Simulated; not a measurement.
`F[SiH2]CC[SiH3]` + H₂ → `CC[SiH3]` + `F[SiH3]` at 600 K and 1 bar (hydrogenolysis of a C–Si bond).

Gas-phase electronic energies from the program, PBE0-D4/def2-TZVP geometries. CCSD(T)/CBS is the MP2 limit (def2-TZVPP, def2-QZVPP) plus CCSD(T) − MP2 in def2-TZVPP, frozen cores. This one scheme is used for every species. Each species was taken in one conformer, which may not be the lowest.

```csv
species,CCSD(T)/CBS energy (Eh),H − E (kJ/mol),S (J/(mol·K))
`F[SiH2]CC[SiH3]`,-759.53495,338.5,492.0
H₂,-1.17544,43.9,150.8
`CC[SiH3]`,-369.99568,287.7,377.1
`F[SiH3]`,-390.72345,101.0,280.0
```

H − E and S are ideal-gas, rigid-rotor, harmonic terms from PBE0-D4/def2-TZVP, for one conformer and one mirror image of each species. The MP2-based limit puts H₂ 0.8 mEh under its directly extrapolated value; such offsets cancel only in part. 1 Eh = 2625.50 kJ/mol, R = 8.31446 J/(mol·K).

Question: By hand: ΔE, ΔH, ΔS and ΔG.

Answer: ΔE = (-369.99568) + (-390.72345) − (-759.53495) − (-1.17544) = -0.00874 Eh = -22.9 kJ/mol. Δ(H − E) = 287.7 + 101.0 − 338.5 − 43.9 = 6.3, so ΔH = -16.6 kJ/mol. ΔS = 377.1 + 280.0 − 492.0 − 150.8 = 14.3 J/(mol·K). ΔG = -16.6 − 600 × (14.3)/1000 = -25.2 kJ/mol.

Question: By hand: the equilibrium constant, and the temperature at which ΔG would vanish if ΔH and ΔS stayed fixed.

Answer: log₁₀ K = −ΔG/(RT ln 10) = 2.2. ΔH and −TΔS have one sign here, so there is no such temperature.

TΔS isn't small against ΔH here. A doubt of 5 kJ/mol in ΔE shifts log₁₀ K by 0.4 here. Other conformers and mirror images would add mixing entropy, several J/(mol·K) or more a flexible species. Modes under 60 cm⁻¹, often nearly free rotors, make the harmonic entropy too high. These are equilibria of isolated gas molecules and say nothing of rates. Largest T1 diagnostic: 0.011 (customary marks: 0.02 for closed shells, 0.045 for open ones).

Wall-clock times of runs on species here (2 to 14 atoms): PBE0-D4/def2-TZVPP single point (4 runs), 0.05 to 2.4 s each; PBE0-D4/def2-TZVP relaxation (4 runs), 0.15 to 16 s each; MP2/def2-QZVPP single point (2 runs), 12 to 26 s each; PBE0-D4/def2-TZVP vibrational analysis (4 runs), 0.15 s to 1.7 min each. They ran on 2 to 4 threads of AMD EPYC 9R45 (where recorded). Some hosts were shared with other jobs. The program was a development build.
